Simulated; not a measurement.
All-electron atom: Fr+ in [Rn].

All-electron calculation, scalar-relativistic Kohn-Sham, PBE, spin-polarised, spherical densities, finite nucleus; Fermi nuclear charge, rms radius 5.6951 fm. Program: a radial shooting solver on a logarithmic mesh with Libxc functionals.

Energy parts (hartree):
part                       energy
total                 -24248.2525
kinetic                27892.1488
electron-nucleus      -60870.5698
Hartree                 9157.8007
exchange-correlation    -427.6322

Orbitals (lengths in bohr, moments of r in powers of bohr; r(90%) holds 90 % of the orbital's charge):
orbital  occ.  eigenvalue (hartree)  r(90%)   <1/r>       <r^4>      <r^2>
1s          2             -3723.225  0.0273   111.3   2.625e-07  0.0003057
2s          2             -681.3594  0.0970   26.21  0.00003691   0.004600
2p          6             -576.2791  0.0934   22.50  0.00003194   0.004005
3s          2             -168.2275   0.236   9.697    0.001310    0.02949
3p          6             -138.5950   0.245   8.639    0.001506    0.03102
3d         10             -110.5869   0.230   8.065    0.001158    0.02575
4s          2             -40.84675   0.501   4.207     0.02746     0.1384
4p          6             -31.14272   0.542   3.747     0.03737     0.1597
4d         10             -20.60657   0.580   3.380     0.04835     0.1764
4f         14              -9.16986   0.622   3.019     0.06421     0.1863
5s          2              -8.33642    1.06   1.840      0.5596     0.6290
5p          6              -5.47092    1.21   1.588      0.9428     0.8068
5d         10              -2.31283    1.52   1.272       2.341      1.221
6s          2              -1.23839    2.53  0.7376       17.76      3.477
6p          6              -0.64009    3.27  0.5705       49.50      5.658
7s          0              -0.21820    6.68  0.2684       863.9      24.20

The highest occupied level is 6p at -17.418 eV. The density falls to 0.001 e/bohr^3 at r = 4.20 bohr. Summed over all electrons, <r^2> = 65.36 bohr^2, which gives a Langevin (diamagnetic) susceptibility term of -51.8 x 10^-6 cm^3/mol. The electron density at the nucleus is 4.459e+06 e/bohr^3 (large components only).

Time and hardware: the calculation behind this took 25 s (wall time) on one thread (processor not recorded).
